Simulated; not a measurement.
Ionisation of the bohrium ion Bh13+, [Rn] 5f8, to [Rn] 5f7 as the strength of local exchange is varied. Method: scalar-relativistic Kohn-Sham, Slater X-alpha exchange (alpha = 2/3 is LDA exchange), no correlation, spin-polarised, spherical densities, finite nucleus; open shells are filled with parallel spins first (spin-orbit coupling, left out, can overturn this in heavy ions); Fermi nuclear charge, rms radius 5.97 fm (estimated from 0.836 A^(1/3) + 0.57 fm); computed with a radial shooting solver on a logarithmic mesh with Libxc functionals.

| alpha | E(Bh13+) (hartree) | exchange (hartree) | IE (eV) | -e of the level emptied (eV) | <r> of it (bohr) |
|---|---|---|---|---|---|
| 0.626 | -41360.2408 | -548.0937 | 280.02 | 266.59 (5f) | 0.7436 |
| 0.649 | -41380.6176 | -568.4962 | 281.25 | 267.81 (5f) | 0.7423 |
| 0.667 | -41396.5713 | -584.4764 | 282.22 | 268.78 (5f) | 0.7414 |
| 0.701 | -41426.7221 | -614.6927 | 284.05 | 270.60 (5f) | 0.7396 |
| 0.793 | -41508.4110 | -696.6600 | 289.05 | 275.57 (5f) | 0.7348 |

NIST Atomic Spectra Database: 281 +/- 3 eV (theoretical). The Delta-SCF value meets it near alpha = 0.64. Open shells are spherical and high-spin; term and fine-structure splittings are not resolved. Spin-orbit splitting is averaged out at the scalar-relativistic level.

Time and hardware: 10 timed runs behind this took 0.61 to 0.69 s of wall time each (median 0.67 s), on one thread (processor not recorded).
